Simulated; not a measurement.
Reactions of `C=C(C)C(O)=S`.

Computed with an electronic-structure code on PBE0-D4/def2-TZVP structures; ΔE is electronic, products minus reactants. CCSD(T)/CBS adds triple-zeta CCSD(T) − MP2 to the extrapolated MP2 energy (def2 sets, frozen cores). This one scheme is used for every species. For Br, Ge, Se outer-core shells are correlated without core-valence functions, which leaves a few kJ/mol of doubt a bond. Scalar relativity is left out up to krypton. Each species was taken in one conformer, which may not be the lowest.

| reaction | CCSD/CBS(def2) (kJ/mol) |
| --- | --- |
| `C=C(C)C(O)=S` + CH₃OH → `C=C(C)OC` + `OC=S` | 55 |
| `C=C(C)C(O)=S` + `N[SiH](N)F` → `CN[SiH](N)F` + `C=CC(O)=S` | 55 |
| `C=C(C)C(O)=S` + `[GeH3][Br]` → `[CH3][GeH2][Br]` + `C=CC(O)=S` | -27 |
| `C=C(C)C(O)=S` + H₂Se → `C=C(C)[SeH]` + `OC=S` | 59 |
| `C=C(C)C(O)=S` + H₂O → `OC(O)=S` + propene | 24 |
| `C=C(C)C(O)=S` + silanol → `OC(=S)O[SiH3]` + propene | 12 |

Q: Give the CCSD(T)/CBS values in the same order. (Estimate.)

A: Computed: 57, 56, -27, 60, 29, 15 kJ/mol.

Largest T1 diagnostic: 0.018, for `C=CC(O)=S`.

Wall times of runs on species here (3 to 13 atoms): PBE0-D4/def2-TZVP relaxation (16 runs), 0.8 to 32 s each; PBE0-D4/def2-TZVP vibrational analysis (13 runs), 0.8 s to 3.2 min each. They ran on 2 to 4 threads of various AMD EPYC, Arm Neoverse and Intel Xeon processors (where recorded). Some hosts were shared, and the program was a development build.
